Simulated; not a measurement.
# Molecular dynamics of AgH16O8F

Input file:

```yaml
accuracy: low
crystal:
  lattice:
    - [6.573138, 0.0, 0.0]
    - [0.0, 6.573138, 0.0]
    - [0.0, 0.0, 6.573138]
  atoms:
    - { symbol: O, position: [0.74428505, 0.65553172, 0.40954964] }
    - { symbol: H, position: [0.83650343, 0.7100756, 0.3018452] }
    - { symbol: H, position: [0.64083469, 0.57964195, 0.33424953] }
    - { symbol: O, position: [0.25570404, 0.29854162, 0.54144281] }
    - { symbol: H, position: [0.26550726, 0.41848131, 0.44859566] }
    - { symbol: H, position: [0.27657106, 0.18393095, 0.44800408] }
    - { symbol: O, position: [0.46825581, 0.00658434, 0.32223143] }
    - { symbol: H, position: [0.45523744, -0.13780954, 0.35440508] }
    - { symbol: H, position: [0.52918272, 0.00973055, 0.1822028] }
    - { symbol: O, position: [1.04257881, 0.23799115, 0.08945437] }
    - { symbol: H, position: [1.02158607, 0.08853368, 0.10412189] }
    - { symbol: H, position: [0.95054687, 0.27549732, -0.02347572] }
    - { symbol: O, position: [0.88336791, 0.36924804, 0.68045329] }
    - { symbol: H, position: [0.8417442, 0.48984035, 0.59803023] }
    - { symbol: H, position: [1.02399846, 0.33707334, 0.62938329] }
    - { symbol: O, position: [0.26050701, 0.88007407, 0.78717291] }
    - { symbol: H, position: [0.16078117, 0.84017792, 0.8941846] }
    - { symbol: H, position: [0.24378098, 1.02870149, 0.78483445] }
    - { symbol: O, position: [0.27619355, 0.56479879, 0.22477458] }
    - { symbol: H, position: [0.17035401, 0.66861337, 0.19447454] }
    - { symbol: H, position: [0.21835402, 0.44212324, 0.15715505] }
    - { symbol: O, position: [0.64090536, 0.9750907, 0.94889567] }
    - { symbol: H, position: [0.75922832, 0.88735757, 0.99001336] }
    - { symbol: H, position: [0.53061175, 0.88854143, 0.89344507] }
    - { symbol: Ag, position: [0.68185003, 0.134164, 0.53793472] }
    - { symbol: F, position: [0.97560138, 0.82142565, 0.10873068] }
basis:
  ecutwfc: 420.0
kpoints:
  mp_grid: { grid: [1, 1, 1] }
hamiltonian:
  xc: pbe
  dispersion: d3bj
scf:
  occupations: { method: fermi_dirac, width: 0.05 }
  lower_state_search: "off"
md:
  timestep: 0.5
  n_steps: 300
  ensemble: nvt_langevin
  temperature: 400.0
  initial_velocities: maxwell_boltzmann
  seed: 829365
  friction: 0.02
```

Launched with:

```bash
$ dft run input.yaml --threads 1 --pin off --max-ram 3072MiB --backend cpu --events-out ev --progress --plain --runs-dir out
```

It starts from a partly relaxed structure (largest force component 0.55 eV/Å).

Output, in part (step lines):

```
md step     0: t =     0.00 fs  T =   384.6 K  F+E_penalty+E_count = -13196.19816504 eV  E_kin = 1.292600 eV  (9 SCF iters)
md step     1: t =     0.50 fs  T =   378.7 K  F+E_penalty+E_count = -13196.18817795 eV  E_kin = 1.272637 eV  (8 SCF iters)
md step     2: t =     1.00 fs  T =   352.9 K  F+E_penalty+E_count = -13196.11925221 eV  E_kin = 1.186081 eV  (8 SCF iters)
md step     3: t =     1.50 fs  T =   322.7 K  F+E_penalty+E_count = -13196.01629010 eV  E_kin = 1.084413 eV  (8 SCF iters)
md step     4: t =     2.00 fs  T =   314.8 K  F+E_penalty+E_count = -13195.91891173 eV  E_kin = 1.057949 eV  (8 SCF iters)
md step     5: t =     2.50 fs  T =   313.8 K  F+E_penalty+E_count = -13195.86205977 eV  E_kin = 1.054508 eV  (6 SCF iters)
md step     6: t =     3.00 fs  T =   311.5 K  F+E_penalty+E_count = -13195.85469266 eV  E_kin = 1.046924 eV  (6 SCF iters)
md step     7: t =     3.50 fs  T =   321.6 K  F+E_penalty+E_count = -13195.87379352 eV  E_kin = 1.080900 eV  (6 SCF iters)
[... lines left out ...]
md step   300: t =   150.00 fs  T =   320.8 K  F+E_penalty+E_count = -13194.86960069 eV  E_kin = 1.078299 eV  (8 SCF iters)
```

The steps, from the saved trajectory:

```
time (fs)  T (K)  potential energy less start (eV)
      0.0    385                             0.000
      5.0    271                             0.381
     10.0    205                             0.585
     15.0    205                             0.748
     20.0    238                             0.646
     25.0    208                             0.771
     30.0    311                             0.731
     35.0    270                             0.760
     40.0    288                             0.814
     45.0    291                             0.768
     50.0    325                             0.670
     55.0    254                             0.838
     60.0    223                             1.015
     65.0    301                             0.925
     70.0    325                             0.856
     75.0    349                             0.825
     80.0    340                             0.892
     85.0    343                             1.098
     90.0    417                             1.075
     95.0    435                             1.314
    100.0    469                             1.270
    105.0    456                             1.283
    110.0    526                             1.218
    115.0    447                             1.398
    120.0    446                             1.202
    125.0    387                             1.275
    130.0    495                             0.967
    135.0    410                             1.013
    140.0    438                             1.075
    145.0    352                             1.302
    150.0    321                             1.329
```

All steps were run. A run of 0.15 ps of so small a system gives no equilibrium averages. Limits of this set-up: coarse k mesh, low accuracy level.

Mean squared displacements from the first frame to the last, about the centre of mass: O 0.12 Å², H 0.22 Å², Ag 0.03 Å², F 0.07 Å².

Last frame:

```xyz
26
Lattice="6.5731 0.0000 0.0000 0.0000 6.5731 0.0000 0.0000 0.0000 6.5731" Properties=species:S:1:pos:R:3
O 4.811 4.405 2.184
H 5.378 4.896 1.552
H 3.933 4.164 1.772
O 1.632 1.810 3.179
H 1.543 2.822 2.969
H 1.566 1.403 2.283
O 3.100 0.349 1.600
H 3.289 -0.611 1.609
H 3.448 0.476 0.622
O 6.961 1.416 0.307
H 6.889 0.472 0.444
H 6.095 1.627 -0.035
O 5.351 2.603 4.621
H 5.380 3.136 3.821
H 6.322 2.347 4.651
O 1.761 5.664 4.824
H 1.209 5.733 5.606
H 1.722 6.436 4.242
O 1.921 3.943 1.373
H 1.234 4.596 1.244
H 1.591 3.141 0.948
O 4.283 6.398 5.814
H 5.196 6.093 6.007
H 3.702 5.671 5.384
Ag 4.307 1.134 3.353
F 6.510 5.385 0.606
```

Time of the run: 8 min on 1 CPU thread of a shared host.
